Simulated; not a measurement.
C6H8CuO10²⁻ (relaxed from a model of trans-[Cu(MeOH)2(ox)2]2-, whose bonding it doesn't keep). The state is a doublet with charge -2. Geometry PBE-D4/def2-SVP; atoms count from 1.

```
atom    x (Å)    y (Å)    z (Å)
  C1  -0.1235   3.1700   2.8359
  C2   0.0588  -3.1524  -2.8542
  C3  -2.2112   0.5746  -1.8826
  C4  -2.3026   1.6902  -0.7754
  C5   1.8488  -0.5021   1.7604
  C6   2.0931  -1.4528   0.5331
 Cu7  -0.1562   0.0829  -0.0981
  O8   0.2924   2.0959   3.6336
  O9   1.4279  -2.9692  -2.6187
 O10  -1.2223  -0.2608  -1.7146
 O11  -3.0230   0.5328  -2.8115
 O12  -3.1672   2.5695  -0.8289
 O13  -1.4024   1.5816   0.1637
 O14   0.8167   0.2939   1.6262
 O15   2.5865  -0.5418   2.7455
 O16   3.0329  -2.2485   0.5292
 O17   1.2295  -1.3051  -0.4410
 H18   0.5420   1.3705   2.9948
 H19  -0.7573   3.8600   3.4470
 H20  -0.7226   2.8584   1.9475
 H21   0.7257   3.8043   2.4462
 H22   1.4832  -2.3848  -1.8112
 H23  -0.0937  -3.4686  -3.9163
 H24  -0.5486  -2.2318  -2.6847
 H25  -0.4072  -3.9668  -2.2258
```

Single mean-field runs in def2-TZVP are fitted with def2-universal-jkfit. A multiply charged anion in the gas phase is held together partly by the finite basis. In the doublet geometry the species has come apart into loosely held pieces.

**Question.** Estimate the Mulliken populations from the PBE0/def2-TZVP orbitals of the program.

**Answer.** 
```csv
atom,charge (e),spin (α − β),d electrons
C1,-0.18,0.00,–
C2,-0.18,0.00,–
C3,0.29,0.00,–
C4,0.29,0.00,–
C5,0.32,0.00,–
C6,0.32,0.00,–
Cu7,0.36,0.63,9.46
O8,-0.51,0.00,–
O9,-0.51,0.00,–
O10,-0.40,0.10,–
O11,-0.42,0.01,–
O12,-0.42,0.01,–
O13,-0.40,0.10,–
O14,-0.47,0.07,–
O15,-0.41,0.01,–
O16,-0.41,0.01,–
O17,-0.47,0.07,–
H18,0.34,0.00,–
H19,0.05,0.00,–
H20,0.17,0.00,–
H21,0.04,0.00,–
H22,0.34,0.00,–
H23,0.05,0.00,–
H24,0.17,0.00,–
H25,0.04,0.00,–
```
Mulliken values depend strongly on the basis.

**Question.** Where does the spin sit?

**Answer.** Summed by element: C -0.02, Cu 0.63, O 0.39, H 0.00, of 1 unpaired in all. Largest on single atoms: Cu7 0.63, O13 0.10, O10 0.10.

**Question.** And the Mayer bond orders between heavy atoms (over 0.3)?

**Answer.** Cu7–O10 0.61 (1.97 Å); Cu7–O13 0.61 (1.97 Å); Cu7–O14 0.53 (1.99 Å); Cu7–O17 0.53 (1.99 Å); C1–O8 1.06 (1.40 Å); C2–O9 1.06 (1.40 Å); C3–C4 0.90 (1.57 Å); C3–O10 1.35 (1.31 Å); C3–O11 1.98 (1.23 Å); C4–O12 1.98 (1.23 Å); C4–O13 1.35 (1.31 Å); C5–C6 0.93 (1.57 Å); C5–O14 1.29 (1.31 Å); C5–O15 1.98 (1.23 Å); C6–O16 1.98 (1.23 Å); C6–O17 1.29 (1.31 Å).
